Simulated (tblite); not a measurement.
Compound: C₃H₇FSi.
Structure used (GFN2-xTB), in Å, numbered top down from 1:
```
atom  x, y, z in Å
C1     2.0046    0.0176   -0.5559
C2     1.0679   -0.0207    0.3742
C3    -0.2478   -0.7021    0.2246
Si4   -1.6823    0.5380    0.0607
F5    -3.0322   -0.3366   -0.0729
H6     1.8768   -0.4746   -1.5064
H7     2.9370    0.5348   -0.4088
H8     1.2232    0.4822    1.3201
H9    -0.4279   -1.3371    1.0960
H10   -0.2282   -1.3523   -0.6524
H11   -1.6104    1.3142   -1.1673
H12   -1.8795    1.3361    1.2619
```

Calculated harmonic vibrations of the isolated species, GFN2-xTB (tblite), most abundant isotopes, no scaling. The method is semi-empirical: single wavenumbers can be off by several per cent or more. Modes of hydrogen on silicon can be 10 to 20 % off. One conformer, not necessarily the lowest.

Harmonic wavenumbers (cm⁻¹): 50.4, 75.9, 156.5, 253.6, 409.8, 472.6, 572.1, 593.1, 722.1, 756.1, 773.2, 797.1, 816.7, 885.3, 956.4, 1020.8, 1053.6, 1178.0, 1212.9, 1300.5, 1413.8, 1457.1, 1713.6, 2321.4, 2342.9, 2953.1, 2976.1, 3051.9, 3098.1, 3126.1.

A = 13097, B = 1690, C = 1638 MHz; mass 90.030 u (most abundant isotopes); point group C1, symmetry number 1.

Question: Zero-point energy?

Answer: Half the sum of the wavenumbers: 19255 cm⁻¹ = 55.05 kcal/mol.

Question: Give the ideal-gas entropy at 273.15 K and 1 bar in the rigid-rotor, harmonic-oscillator model (classical rotation).

Answer: Translation 39.00, rotation 26.32, vibration 15.91: S = 81.2 cal/(mol K).

Question: And Cp and H(273.15 K) − H(0)?

Answer: Cp = 24.68 cal/(mol K), of which vibrations give 16.73 (their classical limit is 30 R = 59.6); H(273.15 K) − H(0) = 4.41 kcal/mol without the zero-point energy, 2.24 from vibrations.

Question: Which modes carry the vibrational entropy at 273.15 K?

Answer: 50.4 cm⁻¹: 4.63; 75.9 cm⁻¹: 3.82; 156.5 cm⁻¹: 2.43; 253.6 cm⁻¹: 1.55; 409.8 cm⁻¹: 0.80; 472.6 cm⁻¹: 0.62 cal/(mol K); the other 24 give 2.05 together.

Question: Blend soft modes into free rotors: weight 1/[1 + (100 cm⁻¹/ν̃)⁴] for the oscillator and the rest for a rotor with moment μB/(μ + B), μ = h/(8π²ν), B = 10⁻⁴⁴ kg m². What vibrational entropy results?

Answer: 14.21 cal/(mol K) in place of 15.91, which changes −T·S at 273.15 K by +0.46 kcal/mol.

Question: What must be added to the electronic energy to get the Gibbs energy at 273.15 K and 1 bar?

Answer: ZPE + [H(273.15 K) − H(0)] − T·S = 55.05 + 4.41 − 22.19 = 37.27 kcal/mol.

Question: How do the functions run with temperature in this model?

Answer: 
| T (K) | S (cal/(mol K)) | Cp (cal/(mol K)) | H − H(0) (kcal/mol) | G − H(0) (kcal/mol) | ln q(vib) |
| --- | --- | --- | --- | --- | --- |
| 100 | 63.0 | 14.1 | 1.12 | -5.18 | 1.21 |
| 200 | 74.3 | 19.7 | 2.79 | -12.08 | 2.77 |
| 300 | 83.6 | 26.5 | 5.10 | -19.99 | 4.28 |
| 500 | 99.9 | 37.5 | 11.57 | -38.38 | 7.34 |
| 800 | 119.9 | 47.6 | 24.47 | -71.47 | 11.79 |
| 1000 | 131.0 | 52.0 | 34.45 | -96.60 | 14.55 |

q(vib) and H(0) count from the zero-point level.

Hindered rotation and anharmonicity are outside this model. Other conformers, if any are populated, would add a mixing term that is left out. The structure is chiral; the term R ln 2 for an equal mix with its mirror image is left out.

The GFN2-xTB harmonic vibrations run behind this (12 atoms in its input) took 0.41 s (wall time) on one thread of Arm Neoverse N1. The host was shared with other jobs, which can slow a run.
